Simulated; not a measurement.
Reaction (isomerisation): `[CH3][GaH][SH]` → `S[CH2][GaH2]`

Isolated molecules relaxed with PBE0-D4/def2-TZVP; ΔE leaves out vibrations. CCSD(T)/CBS is the MP2 limit (def2-TZVPP, def2-QZVPP) plus CCSD(T) − MP2 in def2-TZVPP, frozen cores. For Ga outer-core shells are correlated without core-valence functions, which leaves a few kJ/mol of doubt a bond. Scalar relativity is left out up to krypton. One conformer a species, not always the lowest. Close contacts that the SMILES don't draw, and that count in the energies: Ga···S 2.62 Å in `S[CH2][GaH2]`.

| species | SCS-MP2/def2-QZVPP energy (Eh) |
| --- | --- |
| `[CH3][GaH][SH]` | -2362.50336 |
| `S[CH2][GaH2]` | -2362.44418 |

Problem. Work out ΔE.

Solution. ΔE = (-2362.44418) − (-2362.50336) = 0.05918 Eh = +155.4 kJ/mol. CCSD(T)/CBS gives +153.5 kJ/mol.

Problem. What do rigid-rotor, harmonic-oscillator terms from PBE0-D4/def2-TZVP frequencies (298.15 K, 1 bar) make of the CCSD(T)/CBS value? (Best estimate.)

Solution. Computed: ΔZPE = -5.8 kJ/mol, ΔH = +146.0 kJ/mol, ΔS = -23 J/(mol·K), ΔG = +152.9 kJ/mol. Modes under 50 cm⁻¹ make the entropy rough.

Largest T1 diagnostic among the species: 0.013.

Leaving LDA and LC-ωPBE aside and taking each functional with its dispersion term where it has one, the values, not all of them listed here, spread over 16.6 kJ/mol, from revPBE-D4 to BHLYP-D4. LDA lies −10.0 kJ/mol from PBE without D4. The D4 term adds −3.5 kJ/mol with B3LYP and −1.6 kJ/mol with PBE0; it sums over pairs of atoms, weighted by their polarisabilities, and B3LYP, whose exchange is more repulsive, gets the larger term. From PBE to PBE0 (25 % exact exchange), in def2-TZVPP and without D4, ΔE moves by +4.6 kJ/mol.

B3LYP here is the variant with VWN-RPA as its local correlation; programs differ in this.

Wall-clock times of runs on species here (8 atoms): revPBE-D4/def2-TZVPP single point (2 runs), 2.2 to 3 s each; PBE-D4/def2-TZVPP single point (2 runs), 2.7 to 3.4 s each; BHLYP-D4/def2-TZVPP single point (2 runs), 3.3 to 3.4 s each; PBE0-D4/def2-TZVP relaxation (2 runs), 20 to 24 s each; MP2/def2-QZVPP single point (2 runs), 20 to 26 s each; PBE0-D4/def2-TZVP vibrational analysis (2 runs), 93 s to 2 min each. They ran on 2 threads of Arm Neoverse V2 (where recorded). Some hosts were shared, so the times are rough. The program was a development build.
